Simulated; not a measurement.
Molecular dynamics, step by step

C2H17NSi4Zn, singlet, PBE0-D4/def2-SVP. Settings (timestep in fs, temperature in K; T counts 69 degrees of freedom):

```yaml
hamiltonian: {xc: pbe0, dispersion: d4}
md: {n_steps: 40, timestep: 0.75, temperature: 300, ensemble: nve, seed: 747, initial_velocities: maxwell_boltzmann}
```

Start, the saddle point found with PBE0-D4 in triple zeta (not stationary at another level):

| atom | x (Å) | y (Å) | z (Å) |
| --- | --- | --- | --- |
| Zn1 | -0.9282 | 0.1810 | -1.7872 |
| C2 | -2.7739 | 0.0592 | -0.5574 |
| C3 | -0.4261 | 1.1041 | -3.4252 |
| H4 | -1.5722 | -0.6898 | -0.2927 |
| N5 | -0.3349 | -1.1362 | -0.3129 |
| Si6 | 0.7497 | -0.5407 | 0.9132 |
| Si7 | 0.6919 | -1.7663 | 2.9105 |
| Si8 | 2.9642 | -0.4009 | 0.1552 |
| Si9 | 0.0766 | 1.6642 | 1.3527 |
| H10 | -3.4537 | -0.2314 | -1.3645 |
| H11 | -2.8603 | 1.1400 | -0.4017 |
| H12 | -3.1649 | -0.4057 | 0.3546 |
| H13 | -0.7977 | 2.1312 | -3.4173 |
| H14 | 0.6600 | 1.1293 | -3.5363 |
| H15 | -0.8477 | 0.5994 | -4.2978 |
| H16 | -0.2118 | -2.1069 | -0.5797 |
| H17 | 1.1265 | -3.1730 | 2.6799 |
| H18 | -0.6862 | -1.7932 | 3.4745 |
| H19 | 1.6052 | -1.1528 | 3.9142 |
| H20 | 3.8544 | 0.1488 | 1.2148 |
| H21 | 3.0421 | 0.4874 | -1.0389 |
| H22 | 3.4743 | -1.7451 | -0.2366 |
| H23 | -0.1314 | 2.3738 | 0.0527 |
| H24 | 1.1398 | 2.3815 | 2.1062 |
| H25 | -1.1961 | 1.7424 | 2.1200 |

```json
{"step": "0", "time (fs)": "0.00", "potential energy less the start (meV)": "0.0", "kinetic energy (meV)": "891.9", "T (K)": "300"}
{"step": "2", "time (fs)": "1.50", "potential energy less the start (meV)": "180.7", "kinetic energy (meV)": "720.0", "T (K)": "242"}
{"step": "4", "time (fs)": "3.00", "potential energy less the start (meV)": "308.6", "kinetic energy (meV)": "595.8", "T (K)": "200"}
{"step": "6", "time (fs)": "4.50", "potential energy less the start (meV)": "178.1", "kinetic energy (meV)": "719.3", "T (K)": "242"}
{"step": "8", "time (fs)": "6.00", "potential energy less the start (meV)": "146.8", "kinetic energy (meV)": "749.1", "T (K)": "252"}
{"step": "10", "time (fs)": "7.50", "potential energy less the start (meV)": "233.1", "kinetic energy (meV)": "670.8", "T (K)": "226"}
{"step": "12", "time (fs)": "9.00", "potential energy less the start (meV)": "113.4", "kinetic energy (meV)": "780.2", "T (K)": "262"}
{"step": "14", "time (fs)": "10.50", "potential energy less the start (meV)": "157.7", "kinetic energy (meV)": "742.0", "T (K)": "250"}
{"step": "16", "time (fs)": "12.00", "potential energy less the start (meV)": "139.1", "kinetic energy (meV)": "761.5", "T (K)": "256"}
{"step": "18", "time (fs)": "13.50", "potential energy less the start (meV)": "-27.2", "kinetic energy (meV)": "923.3", "T (K)": "311"}
{"step": "20", "time (fs)": "15.00", "potential energy less the start (meV)": "-69.7", "kinetic energy (meV)": "964.4", "T (K)": "324"}
{"step": "22", "time (fs)": "16.50", "potential energy less the start (meV)": "25.7", "kinetic energy (meV)": "877.8", "T (K)": "295"}
{"step": "24", "time (fs)": "18.00", "potential energy less the start (meV)": "-120.1", "kinetic energy (meV)": "1016.3", "T (K)": "342"}
{"step": "26", "time (fs)": "19.50", "potential energy less the start (meV)": "-204.3", "kinetic energy (meV)": "1098.5", "T (K)": "369"}
{"step": "28", "time (fs)": "21.00", "potential energy less the start (meV)": "-172.5", "kinetic energy (meV)": "1075.6", "T (K)": "362"}
{"step": "30", "time (fs)": "22.50", "potential energy less the start (meV)": "-349.0", "kinetic energy (meV)": "1241.1", "T (K)": "417"}
{"step": "32", "time (fs)": "24.00", "potential energy less the start (meV)": "-290.4", "kinetic energy (meV)": "1187.3", "T (K)": "399"}
{"step": "34", "time (fs)": "25.50", "potential energy less the start (meV)": "-159.2", "kinetic energy (meV)": "1062.4", "T (K)": "357"}
{"step": "36", "time (fs)": "27.00", "potential energy less the start (meV)": "-291.0", "kinetic energy (meV)": "1188.4", "T (K)": "400"}
{"step": "38", "time (fs)": "28.50", "potential energy less the start (meV)": "-381.1", "kinetic energy (meV)": "1272.0", "T (K)": "428"}
{"step": "40", "time (fs)": "30.00", "potential energy less the start (meV)": "-179.7", "kinetic energy (meV)": "1085.4", "T (K)": "365"}
```

Step 28, positions (Å) and forces (eV/Å):

```csv
atom,x,y,z,Fx,Fy,Fz
Zn1,-0.993,0.186,-1.784,-0.611,0.675,-0.590
C2,-2.692,0.113,-0.670,-0.200,-0.548,0.552
C3,-0.450,1.143,-3.491,0.259,-0.157,0.417
H4,-1.064,-1.324,0.044,-4.006,-0.483,1.304
N5,-0.218,-1.249,-0.380,4.390,-2.291,-1.402
Si6,0.715,-0.470,0.965,0.915,-0.548,-0.624
Si7,0.715,-1.766,2.864,0.273,-0.297,0.547
Si8,2.990,-0.452,0.226,-0.274,-0.699,0.373
Si9,0.074,1.694,1.371,0.637,0.571,-0.307
H10,-3.368,-0.558,-1.239,0.060,-0.155,-0.023
H11,-3.310,0.996,-0.533,-0.084,0.760,-0.119
H12,-2.688,-0.325,0.370,0.174,0.091,-0.493
H13,-0.675,2.214,-3.318,-0.018,-0.091,0.012
H14,0.611,1.101,-3.797,-0.063,-0.093,0.094
H15,-1.046,0.846,-4.374,-0.035,-0.113,0.190
H16,0.089,-2.291,-0.538,-0.388,2.554,0.191
H17,1.137,-3.190,2.633,0.009,0.128,-0.083
H18,-0.568,-1.804,3.621,-0.126,0.073,-0.030
H19,1.751,-1.085,3.706,-0.017,-0.093,0.129
H20,3.873,-0.085,1.376,-0.008,0.101,-0.051
H21,3.261,0.401,-0.954,-0.025,0.148,-0.134
H22,3.305,-1.906,-0.113,-0.090,0.437,0.008
H23,0.146,2.256,-0.007,-0.224,0.238,-0.139
H24,1.304,2.292,2.046,-0.531,-0.173,0.083
H25,-1.213,1.994,2.047,-0.019,-0.037,0.093
```

Last step (40):

Zn1  (-1.033, 0.201, -1.795)
C2  (-2.704, 0.159, -0.747)
C3  (-0.443, 1.139, -3.460)
H4  (-1.002, -1.742, -0.127)
N5  (-0.169, -1.349, -0.370)
Si6  (0.743, -0.461, 0.980)
Si7  (0.734, -1.766, 2.861)
Si8  (2.985, -0.479, 0.267)
Si9  (0.072, 1.735, 1.358)
H10  (-3.327, -0.707, -1.067)
H11  (-3.366, 0.975, -0.586)
H12  (-2.281, -0.217, 0.275)
H13  (-0.631, 2.233, -3.300)
H14  (0.591, 1.008, -3.884)
H15  (-1.195, 0.803, -4.246)
H16  (0.523, -2.114, -0.720)
H17  (1.095, -3.187, 2.593)
H18  (-0.532, -1.842, 3.633)
H19  (1.763, -1.194, 3.776)
H20  (3.890, -0.171, 1.402)
H21  (3.265, 0.382, -0.903)
H22  (3.287, -1.894, -0.093)
H23  (0.195, 2.427, 0.043)
H24  (1.273, 2.210, 2.113)
H25  (-1.207, 1.876, 2.055)
(Å)

Time: 42 s of wall clock on 11 CPU threads of an AMD EPYC 7R13 and one NVIDIA H100; the host was shared. Peak host memory: 1.7 GiB.
